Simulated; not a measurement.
C3H9FSi can be A, `C[SiH2]C(C)F`, or B, `CC[SiH](C)F`.

Gas-phase electronic energies from the program, PBE0-D4/def2-TZVP geometries. CBS: MP2 limit from def2 TZ/QZ plus the TZ coupled-cluster correction, frozen cores. DFT in def2-TZVPP. B3LYP here is the variant with VWN-RPA as its local correlation; programs differ in this. One conformer a species, not always the lowest.

(1) Which is lower in electronic energy at CCSD(T)/CBS, and by how much? (Best estimate.)

(2) Give E(B) − E(A) in kcal/mol with B3LYP, HF/def2-TZVPP, PBE0-D4, PBE-D4, LDA (SPW92), B3LYP-D4, CCSD(T)/def2-TZVPP. (Best estimate.)

(3) Does the order hold for the free energy at 298.15 K (harmonic terms from PBE0-D4)? (Estimate.)

Largest T1 diagnostic: 0.011.

Results:

(1) The calculation gave: B, by 56.8 kcal/mol.

(2) The program gave: B3LYP -54.4, HF/def2-TZVPP -56.7, PBE0-D4 -54.1, PBE-D4 -52.1, LDA (SPW92) -52.2, B3LYP-D4 -54.4, CCSD(T)/def2-TZVPP -56.0. None reverses the order clearly.

(3) The calculation gave: Yes: G(B) − G(A) = -55.3 kcal/mol, for one conformer each.

From BLYP to BHLYP (50 % exact exchange), in def2-TZVPP and without D4, E(B) − E(A) moves by −3.6 kcal/mol. At CCSD(T), def2-SVP lies +5.9 kcal/mol from the extrapolated value and def2-TZVPP +0.9 kcal/mol.

Wall times of runs on species here (14 atoms): PBE-D4/def2-TZVPP single point (2 runs), 1.1 to 2.9 s each; B3LYP-D4/def2-TZVPP single point (2 runs), 2.1 to 6 s each; PBE0-D4/def2-TZVP relaxation (2 runs), 8 to 27 s each; CCSD(T)/def2-TZVPP single point (2 runs), 75 s to 5 min each. They ran on 4 threads of AMD EPYC 9R45 or Arm Neoverse V2. The hosts were shared with other jobs. The program was a development build.
